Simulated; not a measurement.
Several starts with the same atoms were relaxed. H2O3Si2. Multiplicity 1 throughout.

A. O=[SiH][Si](=O)O
B. O1[SiH]2O[SiH]1O2
C. O=[Si]1O[Si@H]1O

Task: From which guess does PBE/def2-TZVP, restricted reach the lowest energy?

Result: B (final structure: same bonds, 2 H–Si and 6 O–Si; D3h). Its three O bridges hold the two Si atoms close together from the start; that contact is not counted as a bond.

```csv
,first stationary point,final structure,point group,ΔE (kcal/mol)
A,very flat minimum,same bonds,Cs,36.3
B,minimum,same bonds,D3h,0.0
C,minimum,same bonds,C1,13.7
```

ΔE is the electronic energy of the final structure above the lowest one found. Bonds are judged by distance (1.2 times the sum of covalent radii, 1.32 for bridging hydrogen, 1.5 where pieces are held stiffly; atoms across a flat four-ring of two O, N, S or halogen bridges, and doubly bridged s-block atoms, are not joined). A few starts can't show that the lowest structure is among them. Each isomer stands in the conformation that its start led to.
